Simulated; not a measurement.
Effect of the nuclear size on neutral francium, [Rn] 7s1. Method: Dirac Kohn-Sham, relativistic LDA (MacDonald-Vosko exchange, VWN5 correlation), spin-unpolarised, spherical densities, finite nucleus; Fermi nuclear charge, rms radius 5.6951 fm; computed with a radial shooting solver on a logarithmic mesh with Libxc functionals. The rms radius is varied about that value; shifts are against it.

| rms radius (fm) | total energy shift (eV) | density at nucleus (e/bohr^3) | 1s1/2 shift (meV) | 2s1/2 shift (meV) | 5p1/2 shift (meV) | 6s1/2 shift (meV) | 6p1/2 shift (meV) | 7s1/2 shift (meV) | 7p1/2 (empty) shift (meV) |
|---|---|---|---|---|---|---|---|---|---|
| 5.0914 | -43.7 | 4.248e+06 | -17100 | -2730 | 0.203 | -5.82 | 0.613 | -0.302 | 0.204 |
| 5.3705 | -23.8 | 4.137e+06 | -9290 | -1480 | 0.109 | -3.17 | 0.334 | -0.164 | 0.111 |
| 5.6951 | 0 | 4.019e+06 | 0.000 | 0.000 | 0.000 | 0.000 | 0.000 | 0.000 | 0.000 |
| 6.1792 | 36.8 | 3.859e+06 | 14400 | 2290 | -0.163 | 4.90 | -0.515 | 0.254 | -0.171 |
| 6.9139 | 95.4 | 3.649e+06 | 37300 | 5950 | -0.408 | 12.7 | -1.33 | 0.658 | -0.444 |

Slopes of the eigenvalues against <r^2> in GHz/fm^2, as finite differences over the two radii next to the reference (eigenvalue slopes, not the field-shift constants of lines): 1s1/2 613000, 2s1/2 97800, 5p1/2 -7.03, 6s1/2 209, 6p1/2 -22.0, 7s1/2 10.8, 7p1/2 (empty) -7.31.

Cost: 5 timed runs behind this needed 0.18 to 0.19 s of wall time each (median 0.18 s), on one thread (processor not recorded).
